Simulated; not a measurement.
Results of a calculation; reference values are marked as such.
Nb+, configuration [Kr] 4d4. Code: a radial shooting solver on a logarithmic mesh with Libxc functionals. Model: scalar-relativistic Kohn-Sham, PBE, spin-polarised, spherical densities, finite nucleus; open shells are filled with parallel spins first (spin-orbit coupling, left out, can overturn this in heavy ions); Fermi nuclear charge, rms radius 4.324 fm.

Normalised radial functions P(r) = r R(r), r in bohr:

```
   r/bohr * 4s down, o 4p down (the largest magnitude, 1.07, reaches the edge; | marks zero, & curves that meet)
 0.001859                             o*
 0.002441                             o *
 0.003229                             o *
 0.004273                             o  *
 0.005608                             o  *
 0.007421                             o   *
  0.00974                             |o   *
  0.01289                             |o   *
  0.01692                             | o   *
  0.02238                             | o  *
  0.02961                             |   &
  0.03887                             | *  o
  0.05143                           * |      o
  0.06751                        *    |       o
  0.08932                    *        |       o
   0.1172                    *        |     o
   0.1551                        *    |o
   0.2053                        o    |  *
   0.2694                  o          |           *
   0.3565                o            |             *
   0.4679                       o     |      *
   0.6191                    *        |     o
   0.8126      *                      |                  o
    1.075  *                          |                        o
    1.423        *                    |                     o
    1.867                  *          |             o
    2.471                         *   |     o
    3.243                            *| o
    4.291                             &
    5.632                             &
    7.452                             &
```

4s down: eigenvalue -63.320 eV, 3 radial nodes at r = 0.0458, 0.185, 0.531 bohr, <r> = 1.16 bohr, 90 % of the charge inside 1.69 bohr. 4p down: eigenvalue -39.323 eV, 2 radial nodes at r = 0.165, 0.543 bohr, <r> = 1.30 bohr, 90 % of the charge inside 1.93 bohr.

The run behind this took 0.24 s of wall time on one thread (processor not recorded).
